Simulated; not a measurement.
The numbers below are computed, except where a source is named.
Pu+, configuration [Rn] 5f6 7p1 (not the ground configuration).

Code: a radial shooting solver on a logarithmic mesh with Libxc functionals. Model: scalar-relativistic Kohn-Sham, RPBE, spin-polarised, spherical densities, finite nucleus; open shells are filled with parallel spins first (spin-orbit coupling, left out, can overturn this in heavy ions); Fermi nuclear charge, rms radius 5.8948 fm.

Energy parts (eV):
part                       energy
total                  -804089.10
kinetic                 952919.90
electron-nucleus      -2041590.04
Hartree                 297952.77
exchange-correlation    -13371.72

Orbitals (lengths in bohr, moments of r in powers of bohr; r(max) is where P^2 peaks):
orbital,occ.,eigenvalue (eV),<r^2>,<r>,<1/r>,r(max)
1s up,1,-122184.8,0.0002464,0.01322,127.4,0.007817
1s down,1,-122184.8,0.0002464,0.01322,127.4,0.007817
2s up,1,-23042.02,0.003669,0.05549,30.06,0.04673
2s down,1,-23042.01,0.003669,0.05549,30.06,0.04673
2p up,3,-19011.68,0.003317,0.05200,24.83,0.04016
2p down,3,-19011.67,0.003317,0.05200,24.83,0.04016
3s up,1,-5862.814,0.02350,0.1432,11.06,0.1324
3s down,1,-5862.243,0.02350,0.1432,11.07,0.1324
3p up,3,-4749.200,0.02540,0.1479,9.597,0.1357
3p down,3,-4748.601,0.02539,0.1479,9.598,0.1357
3d up,5,-3811.533,0.02119,0.1347,8.882,0.1110
3d down,5,-3811.069,0.02118,0.1347,8.882,0.1110
4s up,1,-1516.638,0.1079,0.3093,4.836,0.2945
4s down,1,-1516.272,0.1080,0.3094,4.835,0.2945
4p up,3,-1152.924,0.1266,0.3340,4.234,0.3157
4p down,3,-1152.628,0.1266,0.3340,4.233,0.3157
4d up,5,-796.8293,0.1378,0.3462,3.824,0.3185
4d down,5,-796.5026,0.1378,0.3461,3.824,0.3186
4f up,7,-423.5195,0.1354,0.3405,3.483,0.2755
4f down,7,-422.9801,0.1353,0.3404,3.483,0.2756
5s up,1,-344.3167,0.4583,0.6404,2.193,0.6091
5s down,1,-342.4824,0.4560,0.6389,2.199,0.6083
5p up,3,-231.0235,0.5851,0.7222,1.885,0.6779
5p down,3,-228.5573,0.5814,0.7198,1.893,0.6765
5d up,5,-114.3454,0.8114,0.8453,1.567,0.7640
5d down,5,-111.2174,0.8055,0.8419,1.576,0.7612
5f up,6,-10.5312,2.371,1.377,0.9806,0.9937
5f down,0,-7.3087,2.745,1.458,0.9495,0.9909
6s up,1,-57.6148,2.234,1.414,0.9324,1.294
6s down,1,-54.2410,2.277,1.427,0.9226,1.299
6p up,3,-30.8574,3.465,1.755,0.7347,1.555
6p down,3,-28.2469,3.608,1.789,0.7189,1.572
6d up,0,-8.2130,10.29,2.958,0.4338,2.275
6d down,0,-6.9488,10.84,3.054,0.4141,2.373
7s up,0,-9.9848,15.75,3.748,0.3338,3.255
7s down,0,-9.0740,15.31,3.710,0.3345,3.359
7p up,1,-6.0906,28.24,5.033,0.2430,4.548

The highest occupied level is 7p up at -6.091 eV. The configuration is held as typed, so some empty levels lie below it. Summed over all electrons, <r^2> = 85.38 bohr^2, which gives a Langevin (diamagnetic) susceptibility term of -67.6 x 10^-6 cm^3/mol.

Run time: the run behind this took 0.48 s of wall time on one thread (processor not recorded).
